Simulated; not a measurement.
A set of 12 reactions (ligand exchange), with CCSD(T)/CBS values in kJ/mol:

| reaction | ΔE |
| --- | --- |
| `[SiH3]N[SiH2]O[SiH3]` + `[CH3][AlH][TeH]` → `[CH3][AlH][Te][SiH3]` + `O[SiH2]N[SiH3]` | 40.4 |
| `S=C[CH2][GeH3]` + `BNC` → `B[N](C)[GeH3]` + `CC=S` | -4.7 |
| `O[SiH](O)[SiH2][SiH3]` + `BC[SiH2]S` → `BC[SiH2]S[SiH3]` + `O[SiH](O)[SiH3]` | -53.7 |
| `OCCC[SiH3]` + `C=CN[SiH2]Cl` → `C=CN([SiH3])[SiH2]Cl` + `CCCO` | -47.9 |
| `B[SiH](O)F` + `[OH][AlH][CH2]S` → `B[O][AlH][CH2]S` + `O[SiH2]F` | -171.8 |
| `N[SiH2]O[SiH2][SiH3]` + `B[SiH2]CS` → `B[SiH2]CS[SiH3]` + `N[SiH2]O[SiH3]` | -56.4 |
| `OB([SiH3])CF` + `OB(O)O` → `OB(O)O[SiH3]` + `OBCF` | -107.7 |
| `[OH][Al]([Cl])[O][SiH3]` + `C[S][Mg][OH]` → `C[S][Mg][O][SiH3]` + `[OH][Al]([OH])[Cl]` | -16.1 |
| `C[CH2][Al]([CH3])[OH]` + H–F → `[CH3][Al]([OH])[F]` + `CC` | -207.7 |
| `B[AsH]CO` + `B1N[SiH2]1` → `BN1B[SiH2]1` + `OC[AsH2]` | -60.6 |
| `N[SiH](F)[CH2][AlH2]` + `[OH][SnH3]` → `N[SiH](F)[O][SnH3]` + `[CH3][AlH2]` | -97.8 |
| `CC(Cl)BS` + NH₃ → `NBS` + `CCCl` | -110.9 |

Isolated molecules relaxed with PBE0-D4/def2-TZVP; ΔE leaves out vibrations. CCSD(T)/CBS is the MP2 limit (def2-TZVPP, def2-QZVPP) plus CCSD(T) − MP2 in def2-TZVPP, frozen cores. This one scheme is used for every species. DFT in def2-TZVPP. B3LYP here is the variant with VWN-RPA as its local correlation; programs differ in this. def2 core potentials past Kr. For As, Ge, Mg, Sn, Te outer-core shells are correlated without core-valence functions, which leaves a few kJ/mol of doubt a bond. Scalar relativity is left out up to krypton. Each species was taken in one conformer, which may not be the lowest. Close contacts that the SMILES don't draw, and that count in the energies: Al···F 2.03 Å in `N[SiH](F)[CH2][AlH2]`.

(1) Give the mean, mean absolute and largest difference (level minus CCSD(T)/CBS, kJ/mol) for: PBE-D4, B3LYP-D4, ωB97X-V, PBE, r2SCAN, PBE0, MP2/def2-TZVPP, CCSD/def2-TZVPP, CCSD(T)/def2-TZVPP, HF/def2-QZVPP, MP2/def2-QZVPP, SCS-MP2/def2-QZVPP, HF/CBS(def2), CCSD/CBS(def2). (Estimate.)

The largest T1 diagnostic in the set is 0.016, for `CC=S` (customary mark 0.02).

CCSD(T)/CBS is a level of theory with its own doubt, and the functionals carry their triple-zeta basis error, so these figures describe this set and don't rank the functionals.

Answers

(1) Computed: 
| level | mean | mean absolute | largest |
| --- | --- | --- | --- |
| PBE-D4 | 7.4 | 9.9 | 24.5 |
| B3LYP-D4 | -0.4 | 4.7 | -10.1 |
| ωB97X-V | 1.1 | 3.6 | -6.6 |
| PBE | 7.0 | 10.6 | 23.7 |
| r2SCAN | 1.5 | 4.4 | -7.8 |
| PBE0 | 4.3 | 7.5 | 15.1 |
| MP2/def2-TZVPP | -3.2 | 3.4 | -8.1 |
| CCSD/def2-TZVPP | -0.6 | 3.8 | 9.1 |
| CCSD(T)/def2-TZVPP | 0.3 | 1.7 | 5.0 |
| HF/def2-QZVPP | -10.5 | 17.4 | -31.2 |
| MP2/def2-QZVPP | -3.6 | 3.8 | -9.9 |
| SCS-MP2/def2-QZVPP | -4.8 | 5.8 | -11.9 |
| HF/CBS(def2) | -10.6 | 17.5 | -31.4 |
| CCSD/CBS(def2) | -0.9 | 2.3 | -4.4 |

Wall-clock times of runs on species here (2 to 15 atoms): PBE-D4/def2-TZVPP single point (48 runs), 0.2 to 6 s each on 2 to 4 threads, plus one NVIDIA H100 GPU for 3 of the runs; wB97X-V/def2-TZVPP single point (48 runs), 0.4 to 15 s each on 2 to 4 threads, plus one NVIDIA H100 GPU for 3 of the runs; CCSD(T)/def2-QZVPP single point (8 runs), 0.75 s to 6.2 min each on 2 to 4 threads, plus one NVIDIA H100 GPU for 3 of the runs; PBE0-D4/def2-TZVP vibrational analysis (34 runs), 1.2 s to 3.8 min each on 2 to 4 threads, plus one NVIDIA H100 GPU for 3 of the runs. They ran on various AMD EPYC, Arm Neoverse and Intel Xeon processors (where recorded). Some hosts and some GPUs were shared, so the times are rough. The program was a development build.
